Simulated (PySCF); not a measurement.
Point-charge models of `ClC[Si@H](Cl)[SiH2]CC(Cl)Cl` against its computed dipole.

Coordinates (GFN2-xTB, Å) and charges (e) from the PBE0/pcSseg-1 density (PySCF):

```tsv
atom	x	y	z	Mulliken	IAO	Hirshfeld	ESP-fitted
Cl1	3.568	1.136	0.211	-0.1622	-0.0951	-0.0531	-0.0875
C2	3.047	-0.384	-0.569	-0.4943	-0.5288	-0.1325	-0.5797
Si3	1.342	-0.888	0.162	+0.5769	+0.6629	+0.2561	+0.2943
Cl4	0.729	-2.468	-0.952	-0.3093	-0.3060	-0.1149	-0.1551
Si5	-0.054	0.968	0.007	+0.3252	+0.4354	+0.2255	+0.2244
C6	-1.876	0.431	-0.284	-0.4591	-0.5297	-0.1717	-0.1385
C7	-2.575	0.120	1.008	-0.2236	-0.0774	+0.0405	-0.2700
Cl8	-1.628	-1.046	1.966	-0.0721	-0.0680	-0.0098	-0.0656
Cl9	-4.205	-0.562	0.733	-0.0623	-0.0810	-0.0572	-0.0654
H10	3.015	-0.187	-1.639	+0.1867	+0.1730	+0.0459	+0.2414
H11	3.831	-1.115	-0.381	+0.1885	+0.1768	+0.0503	+0.2573
H12	1.623	-1.406	1.503	-0.0020	-0.0978	-0.0730	-0.0026
H13	0.263	1.840	-1.135	-0.0297	-0.0931	-0.0714	-0.0574
H14	-0.034	1.802	1.214	-0.0172	-0.0915	-0.0721	-0.0598
H15	-1.906	-0.447	-0.929	+0.1764	+0.1682	+0.0351	+0.1061
H16	-2.439	1.216	-0.788	+0.1709	+0.1697	+0.0507	+0.1129
H17	-2.708	1.003	1.635	+0.2071	+0.1823	+0.0517	+0.2453
```

Task: Compute μ = Σ q r for each scheme (1 e·Å = 4.803 D) and compare with the dipole of the full density.

Result: The full density gives (0.34, 1.23, -0.91) D, 1.57 D in size; dipole vectors point from the negative to the positive end.

| scheme | μx | μy | μz | size (D) | share of the full size (%) | angle to the full dipole (°) |
| --- | --- | --- | --- | --- | --- | --- |
| Mulliken | 1.07 | 2.24 | 0.13 | 2.49 | 159 | 40 |
| IAO | 0.61 | 2.15 | 0.32 | 2.26 | 144 | 44 |
| Hirshfeld | -0.03 | 0.54 | 0.22 | 0.59 | 37 | 60 |
| ESP-fitted | 0.40 | 1.29 | -0.93 | 1.64 | 105 | 2 |

Task: Which set comes closest?

Result: Length of the difference vector: ESP-fitted 0.09 D, Hirshfeld 1.38 D, IAO 1.56 D, Mulliken 1.62 D. Closest: ESP-fitted. 

Task: What is left for the Hirshfeld atoms' own dipoles?

Result: The Hirshfeld atoms' densities add up to the full density, so μ = Σ q r + Σ (atomic dipoles). The atomic dipoles sum to (0.34, 1.23, -0.91) − (-0.03, 0.54, 0.22) = (0.37, 0.69, -1.13) D, 1.38 D in size.

Task: With the origin at the mean of the coordinates, (0.000, 0.001, 0.104) Å, which are the largest single terms, by size, of the ESP-fitted dipole along the direction of the full one?

Result: C2 -2.09, H10 +1.76, C7 +1.28, Cl4 +0.87, Si5 +0.87 D; all 17 atoms together +1.64 D. The single terms depend on the origin, their sum doesn't.

Task: Give the size of the full dipole in other units.

Result: 1.57 D = 0.617 au = 0.326 e·Å = 5.23 × 10⁻³⁰ C·m.

One conformer (not necessarily the lowest) at the GFN2-xTB geometry, without solvent, vibrations or thermal averaging.

The values belong to the conformer `[Cl:1][CH2:2][Si@H:3]([Cl:4])[SiH2:5][CH2:6][CH:7]([Cl:8])[Cl:9]`: Cl1–C2–Si3–Cl4 173°, C2–Si3–Si5–C6 147°, Si3–Si5–C6–C7 85°, Si5–C6–C7–Cl8 -52°.

The PBE0/pcSseg-1 NMR shielding run behind this (17 atoms in its input) took 1.8 min (wall time) on one thread of Arm Neoverse N1, with a peak memory of 1 GiB. The host was shared, so the time is rough.
